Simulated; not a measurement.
## Nudged elastic band run: ClFGeH$_{6}$Si

Input:

```yaml
crystal:
  periodic: [false, false, false]
  atoms:
    - { symbol: Ge, position_ang: [-0.185631, 0.61934, -0.250848] }
    - { symbol: F, position_ang: [-0.72082, 0.816722, 1.38575] }
    - { symbol: H, position_ang: [1.336342, 0.474154, -0.221021] }
    - { symbol: H, position_ang: [-0.773033, 1.777979, -1.062117] }
    - { symbol: Cl, position_ang: [-1.043682, -1.220007, -0.955025] }
    - { symbol: Si, position_ang: [1.188121, -2.900843, 1.410124] }
    - { symbol: H, position_ang: [0.155673, -3.943075, 1.14186] }
    - { symbol: H, position_ang: [1.890893, -2.54884, 0.140266] }
    - { symbol: H, position_ang: [2.188587, -3.428979, 2.386917] }
    - { symbol: H, position_ang: [0.545951, -1.680552, 1.982692] }
basis:
  gaussian: { orbitals: def2-SVP }
hamiltonian:
  xc: pbe0
  dispersion: d4
neb:
  order_check: false
  images: 8
  f_tol: 0.05
  max_iterations: 60
  climbing: false
  final_atoms:
    - { symbol: Ge, position_ang: [0.06489099, -0.44555389, -0.31906755] }
    - { symbol: F, position_ang: [0.51039807, 0.36616058, 2.42863184] }
    - { symbol: H, position_ang: [1.13467236, 0.64849065, -0.41570827] }
    - { symbol: H, position_ang: [-1.27972671, 0.09823225, 0.1762864] }
    - { symbol: Cl, position_ang: [-0.27770513, -1.14954846, -2.36422092] }
    - { symbol: Si, position_ang: [0.78180195, -2.44890807, 0.74765024] }
    - { symbol: H, position_ang: [-0.31853283, -3.45527961, 0.73419905] }
    - { symbol: H, position_ang: [1.98795909, -2.99188886, 0.05941832] }
    - { symbol: H, position_ang: [1.15381008, -2.20215782, 2.18612325] }
    - { symbol: H, position_ang: [0.82483314, -0.45364778, 2.72528564] }
  initial_path:
    images:
      - { positions_ang: [[-0.185631, 0.61934, -0.250848], [-0.72082, 0.816722, 1.38575], [1.336342, 0.474154, -0.221021], [-0.773033, 1.777979, -1.062117], [-1.043682, -1.220007, -0.955025], [1.188121, -2.900843, 1.410124], [0.155673, -3.943075, 1.14186], [1.890893, -2.54884, 0.140266], [2.188587, -3.428979, 2.386917], [0.545951, -1.680552, 1.982692]] }
      - { positions_ang: [[-0.14123156, 0.48189166, -0.19710323], [-0.56462048, 0.63612291, 1.52686051], [1.36909544, 0.36753118, -0.28346495], [-0.7573926, 1.66456633, -0.94577843], [-1.03990015, -1.35062362, -0.91212833], [1.13817292, -2.76290399, 1.28181052], [0.13157064, -3.81246257, 0.99108708], [1.9744868, -2.54263655, 0.15825672], [1.94833535, -3.1651782, 2.36429413], [0.52388463, -1.55040815, 1.97476398]] }
      - { positions_ang: [[-0.09683211, 0.34444333, -0.14335846], [-0.40842096, 0.45552382, 1.66797103], [1.40184888, 0.26090835, -0.3459089], [-0.7417522, 1.55115366, -0.82943986], [-1.0361183, -1.48124025, -0.86923166], [1.08822484, -2.62496499, 1.15349704], [0.10746829, -3.68185013, 0.84031416], [2.05808059, -2.53643309, 0.17624744], [1.7080837, -2.90137741, 2.34167126], [0.50181827, -1.42026429, 1.96683595]] }
      - { positions_ang: [[-0.05243267, 0.20699499, -0.08961369], [-0.25222144, 0.27492473, 1.80908154], [1.43460233, 0.15428553, -0.40835285], [-0.7261118, 1.437741, -0.71310129], [-1.03233646, -1.61185687, -0.82633498], [1.03827676, -2.48702598, 1.02518355], [0.08336593, -3.5512377, 0.68954124], [2.14167439, -2.53022964, 0.19423816], [1.46783206, -2.63757661, 2.31904838], [0.4797519, -1.29012044, 1.95890793]] }
      - { positions_ang: [[-0.00803322, 0.06954665, -0.03586892], [-0.09602192, 0.09432564, 1.95019205], [1.46735577, 0.04766271, -0.4707968], [-0.7104714, 1.32432833, -0.59676272], [-1.02855461, -1.7424735, -0.78343831], [0.98832868, -2.34908697, 0.89687007], [0.05926357, -3.42062527, 0.53876833], [2.22526819, -2.52402618, 0.21222888], [1.22758041, -2.37377582, 2.29642551], [0.45768553, -1.15997659, 1.9509799]] }
      - { positions_ang: [[0.01980256, -0.04877489, -0.04344887], [0.04078008, 0.04426326, 2.06606781], [1.44494803, 0.06703345, -0.49242872], [-0.7667707, 1.1376898, -0.45916234], [-0.94344607, -1.73464477, -0.94001564], [0.94318212, -2.29887198, 0.82326188], [0.00657404, -3.36642578, 0.49347267], [2.23605331, -2.57325383, 0.2032458], [1.1126052, -2.23746235, 2.27411509], [0.48867243, -1.0236539, 2.03349031]] }
      - { positions_ang: [[0.03107466, -0.14796964, -0.11235354], [0.15818458, 0.12473759, 2.15670882], [1.36737911, 0.21239775, -0.47324861], [-0.8950097, 0.87782541, -0.30030016], [-0.77701083, -1.58837069, -1.29606696], [0.90283707, -2.336381, 0.80435897], [-0.07470268, -3.38863923, 0.55365426], [2.17402975, -2.67791259, 0.16728893], [1.12290642, -2.22863622, 2.25211713], [0.57271261, -0.88115237, 2.20643914]] }
      - { positions_ang: [[0.04234677, -0.24716439, -0.18125821], [0.27558907, 0.20521192, 2.24734982], [1.2898102, 0.35776205, -0.4540685], [-1.0232487, 0.61796102, -0.14143797], [-0.6105756, -1.44209662, -1.65211828], [0.86249203, -2.37389002, 0.78545606], [-0.1559794, -3.41085269, 0.61383586], [2.1120062, -2.78257134, 0.13133206], [1.13320764, -2.21981009, 2.23011917], [0.65675279, -0.73865084, 2.37938798]] }
      - { positions_ang: [[0.05361888, -0.34635914, -0.25016288], [0.39299357, 0.28568625, 2.33799083], [1.21224128, 0.50312635, -0.43488838], [-1.1514877, 0.35809664, 0.01742422], [-0.44414036, -1.29582254, -2.0081696], [0.82214699, -2.41139905, 0.76655315], [-0.23725611, -3.43306615, 0.67401745], [2.04998264, -2.8872301, 0.09537519], [1.14350886, -2.21098395, 2.20812121], [0.74079296, -0.59614931, 2.55233681]] }
      - { positions_ang: [[0.06489099, -0.44555389, -0.31906755], [0.51039807, 0.36616058, 2.42863184], [1.13467236, 0.64849065, -0.41570827], [-1.27972671, 0.09823225, 0.1762864], [-0.27770513, -1.14954846, -2.36422092], [0.78180195, -2.44890807, 0.74765024], [-0.31853283, -3.45527961, 0.73419905], [1.98795909, -2.99188886, 0.05941832], [1.15381008, -2.20215782, 2.18612325], [0.82483314, -0.45364778, 2.72528564]] }
```

Command:

```bash
$ dft run input.yaml --threads 4 --pin off --max-ram 5120MiB --backend cpu --events-out ev --progress --plain --runs-dir out
```

Output, in part (warnings, iteration lines, the closing report on the highest movable image, with atoms numbered from 0):

```
NEB end point (image 0): max|allowed force component| = 2.546e-2 eV/Å (the criterion of neb.relax_end_points is 1.000e-2)
NEB end point (image 9): max|allowed force component| = 7.370e-3 eV/Å (the criterion of neb.relax_end_points is 1.000e-2)
NEB iter   1: max|band force component| = 3.671e0 eV/Å  barrier→ = 4.3033 eV  barrier← = 3.9271 eV  Δτ_max = 0.2000 Å  (258 SCF iters)
NEB iter   2: max|band force component| = 2.287e0 eV/Å  barrier→ = 2.9370 eV  barrier← = 2.5608 eV  Δτ_max = 0.2000 Å  (231 SCF iters)
NEB iter   3: max|band force component| = 1.516e0 eV/Å  barrier→ = 2.3002 eV  barrier← = 1.9239 eV  Δτ_max = 0.1986 Å  (226 SCF iters)
NEB iter   4: max|band force component| = 7.942e-1 eV/Å  barrier→ = 1.9945 eV  barrier← = 1.6182 eV  Δτ_max = 0.1265 Å  (225 SCF iters)
NEB iter   5: max|band force component| = 5.535e-1 eV/Å  barrier→ = 1.8769 eV  barrier← = 1.5007 eV  Δτ_max = 0.2000 Å  (214 SCF iters)
NEB iter   6: max|band force component| = 1.619e0 eV/Å  barrier→ = 1.8745 eV  barrier← = 1.4982 eV  Δτ_max = 0.1006 Å  (220 SCF iters)
NEB iter   7: max|band force component| = 2.780e-1 eV/Å  barrier→ = 1.8089 eV  barrier← = 1.4327 eV  Δτ_max = 0.1307 Å  (219 SCF iters)
NEB iter   8: max|band force component| = 3.307e-1 eV/Å  barrier→ = 1.9508 eV  barrier← = 1.5746 eV  Δτ_max = 0.0651 Å  (224 SCF iters)
NEB iter   9: max|band force component| = 2.580e-1 eV/Å  barrier→ = 2.0311 eV  barrier← = 1.6548 eV  Δτ_max = 0.0650 Å  (215 SCF iters)
NEB iter  10: max|band force component| = 2.753e-1 eV/Å  barrier→ = 2.0373 eV  barrier← = 1.6611 eV  Δτ_max = 0.0325 Å  (210 SCF iters)
NEB iter  11: max|band force component| = 2.158e-1 eV/Å  barrier→ = 2.0405 eV  barrier← = 1.6643 eV  Δτ_max = 0.0326 Å  (210 SCF iters)
NEB iter  12: max|band force component| = 1.706e-1 eV/Å  barrier→ = 2.0058 eV  barrier← = 1.6295 eV  Δτ_max = 0.0325 Å  (212 SCF iters)
NEB iter  13: max|band force component| = 8.909e-2 eV/Å  barrier→ = 1.9604 eV  barrier← = 1.5841 eV  Δτ_max = 0.0325 Å  (212 SCF iters)
NEB iter  14: max|band force component| = 6.308e-2 eV/Å  barrier→ = 1.9288 eV  barrier← = 1.5526 eV  Δτ_max = 0.0325 Å  (213 SCF iters)
NEB iter  15: max|band force component| = 2.717e-2 eV/Å  barrier→ = 1.9180 eV  barrier← = 1.5418 eV  Δτ_max = 0.0000 Å  (423 SCF iters)
Total energy: -79699.77754908 eV, -2928.9128024790 hartree
Atom 0 at     0.099586    -0.160654    -0.095008 Å, force     0.112733    -0.553247    -0.258796 eV/Å
Atom 1 at     0.066422     0.279628     2.031338 Å, force     0.198721    -0.212272     0.609167 eV/Å
Atom 2 at     1.502925     0.343676    -0.451610 Å, force     0.002219     0.027778    -0.123067 eV/Å
Atom 3 at    -0.970878     0.953416    -0.191086 Å, force     0.131559    -0.324643     0.249212 eV/Å
Atom 4 at    -0.675133    -1.579305    -1.563402 Å, force    -0.024611    -0.084342    -0.497428 eV/Å
Atom 5 at     0.905341    -2.453360     1.074983 Å, force    -0.076241     0.119103    -0.276254 eV/Å
Atom 6 at    -0.195044    -3.452503     0.976771 Å, force    -0.012373     0.038514    -0.052179 eV/Å
Atom 7 at     1.904965    -2.573731    -0.018006 Å, force     0.063545    -0.152327    -0.076554 eV/Å
Atom 8 at     1.642578    -2.697551     2.376088 Å, force    -0.174300     0.293287    -0.128795 eV/Å
Atom 9 at     0.301638    -0.693716     1.818531 Å, force    -0.221251     0.848149     0.554694 eV/Å
Dipole moment:     0.140927     0.120886     0.149710 e Å
```

The forces met the threshold. No image climbed, so the highest image needn't sit at the top of the path. The orbitals stay closed-shell, which can raise the energy where a bond breaks towards radicals; this wasn't checked here.

Final band (atoms are numbered from 1 in the order of the input):

```csv
image,path coordinate (Å),energy (kJ/mol),Ge1–F2 (Å),Si6–H10 (Å),Ge1–Si6 (Å)
0,0.00,0.0,1.73,1.49,4.13
1,0.62,1.8,1.74,1.49,3.98
2,1.24,18.5,1.74,1.48,3.66
3,1.85,62.8,1.76,1.49,3.32
4,2.47,152.0,1.86,1.59,2.93
5,3.09,185.1,2.17,2.00,2.70
6,3.71,103.3,2.52,2.25,2.49
7,4.33,60.1,2.76,2.48,2.40
8,4.94,40.1,2.89,2.68,2.38
9,5.56,36.3,2.90,2.81,2.38
```

Time of the run: 4.1 min on 4 threads of Arm Neoverse V1, on a shared host, peak memory 0.32 GiB.
